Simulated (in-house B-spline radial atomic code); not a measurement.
A run on an ion of nuclear charge 65 with 65.4 electrons that did not converge. Method: scalar-relativistic (X2C) PBEsol, spin-polarised, spherical fractional occupations, Fermi nucleus of rms radius 5.06 fm; computed with a B-spline radial code for spherical atoms.

Command:
```bash
python run_scf.py task.json out
```
Settings (nuclear radius in fm, mass in u):
```
Z                65
configuration    [Xe] 4f9.4 6s2
hamiltonian      x2c
method           pbesol
spin_polarised   True
nucleus          fermi
rms_radius       5.06
atomic_mass      158.92535
speed_of_light   137.035999084
```

First and last ten iterations of the last attempt (damped for 15 steps, keeping 80 % of the old Fock matrix, then DIIS):
```
 iter        energy (Eh)    residual
    1      -11659.545431    7.03e-01
    2      -11659.891732    1.32e+00
    3      -11682.053853    8.22e-01
    4      -11693.915090    4.96e-01
    5      -11699.753397    3.07e-01
    6      -11702.368439    1.98e-01
    7      -11703.439273    1.20e-01
    8      -11703.859388    7.69e-02
    9      -11704.034970    5.39e-02
   10      -11704.120025    3.99e-02
  111      -11659.848381    5.52e-01
  112      -11702.206875    1.28e-01
  113      -11649.850257    5.07e-01
  114      -11660.298556    4.58e-01
  115      -11660.104600    4.52e-01
  116      -11703.414275    1.26e-01
  117      -11703.727290    8.70e-02
  118      -11703.992154    5.82e-02
  119      -11704.139657    3.48e-02
  120      -11704.195835    1.95e-02
 not converged after 120 iterations
```

The smallest residual met was 1.7e-02; the threshold is about 6e-07. No energy from this run should be used. The likely cause: this method binds the added charge weakly or not at all at the basis-set limit, so charge moves back and forth between the atom and the box. Time taken, with all properties: 3 s on 1 thread of x86-64 server CPU, on a shared host.
